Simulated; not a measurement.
An input meant for Nb2(F)10 (Nb₂F₁₀) (charge 0, singlet; atoms displaced at random, 0.15 Å in each coordinate; with a point charge).

```yaml
crystal:
  periodic: [false, false, false]
  atoms:
    - {symbol: Nb, position_ang: [-0.069679, -1.424640, 0.586617]}
    - {symbol: F, position_ang: [-1.228981, -0.098857, 1.959924]}
    - {symbol: F, position_ang: [-1.504672, -2.578840, 0.971185]}
    - {symbol: F, position_ang: [0.874534, -2.062491, -0.175290]}
    - {symbol: F, position_ang: [0.379114, -2.214654, 2.549339]}
    - {symbol: F, position_ang: [-1.113183, -0.390183, -0.448803]}
    - {symbol: Nb, position_ang: [0.141476, 1.387158, -0.817917]}
    - {symbol: F, position_ang: [1.672939, 0.175353, -1.799133]}
    - {symbol: F, position_ang: [1.696245, 2.636514, -0.637476]}
    - {symbol: F, position_ang: [-1.157182, 1.971368, 0.237141]}
    - {symbol: F, position_ang: [-0.561095, 1.714639, -2.323215]}
    - {symbol: F, position_ang: [1.087893, 0.186412, 0.798690]}
basis:
  gaussian: {orbitals: STO-3G, point_charges: [{charge: 1.00, position_ang: [4.258, -0.911, -0.452]}]}
hamiltonian: {xc: {name: CCSD(T)}, dispersion: d3bjatm}
scf: {omitted_lower_state_checks: [starts]}
output: {forces: true}
```

```sh
$ dft run in.yaml --threads 4 --pin off --events-out ev --progress --plain --max-ram 6963MiB
```

It prints (some lines left out):

```
Error: YAML parse error: error: line 18 column 19: hamiltonian.xc: no functional is named "CCSD(T)"; the names, which are not case-sensitive, are SVWN5, SPW92, PBE, PBE0, PBEsol, revPBE, revPBE0, RPBE, rPW86-PBE, HSE06, wPBEh, LC-wPBE, HISS, HF, BLYP, B3LYP, B3LYP5, BHLYP, CAM-B3LYP, r2SCAN, r2SCANh, r2SCAN0, r2SCAN50, B97, wB97, wB97X, wB97X-V, B97M-V, wB97M-V, B2PLYP, B2GP-PLYP, PBE0-DH, PBE-QIDH
16 | basis:
17 |   gaussian: {orbitals: STO-3G, point_charges: [{charge: 1.00, position_ang: [4.258,…
18 | hamiltonian: {xc: {name: CCSD(T)}, dispersion: d3bjatm}
19 | scf: {omitted_lower_state_checks: [starts]}
20 | output: {forces: true}
```

**Question.** What is wrong with this run?

**Answer.** The method's name isn't one that the program takes here. The input was rejected before any iteration.

Timing: the calculation behind this (12 atoms in its input) lasted 0.05 s of wall time on 4 threads of Intel Xeon 6975P-C. The host was shared, so the time is rough. The program was a development build.
